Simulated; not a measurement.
Final energies of RhH in kcal/mol relative to the state "triplet", each level at its own relaxed geometry (unnamed code in def2-TZVP with def2 ECPs; no orbitals frozen; open shells unrestricted; singlets unrestricted at PBE, unrestricted at r2SCAN, unrestricted at B3LYP (VWN5), unrestricted at PBE0, unrestricted at CCSD(T)). These are local relaxations, not a global search.

A dagger marks a broken-symmetry M_S = 0 solution, which mixes the singlet with higher spin states; where it is the zero, the whole column rests on it.

The multiplicity alone is fixed; the levels may sit in different spatial states of the open shells.

CCSD(T) started from a stationary point reached with PBE0/def2-TZVP with def2 ECPs, and so inherits that basin.

The structure taken as zero, at CCSD(T)/def2-TZVP with def2 ECPs:

```xyz
2

Rh    -0.0199    -0.0209    -0.7736
H      0.0199     0.0209     0.7736
```
Charge 0, spin multiplicity 3.

```tsv
state	ends at CCSD(T) as	PBE	r2SCAN	B3LYP (VWN5)	PBE0	CCSD(T)
singlet	bonds of the start (C∞v)	4.3†	7.6†	6.0†	6.6†	6.8†
quintet	bonds of the start (C∞v)	58.7	51.6	56.1	54.0	46.6
triplet	bonds of the start (C∞v)	0.0	0.0	0.0	0.0	0.0
```

Frozen orbitals beyond the core potentials: 0. Spin–orbit coupling is left out, which matters for heavy atoms.
singlet at CCSD(T): With <S²> = 0.97 for the reference, this M_S = 0 solution mixes singlet and triplet and is not a pure singlet.
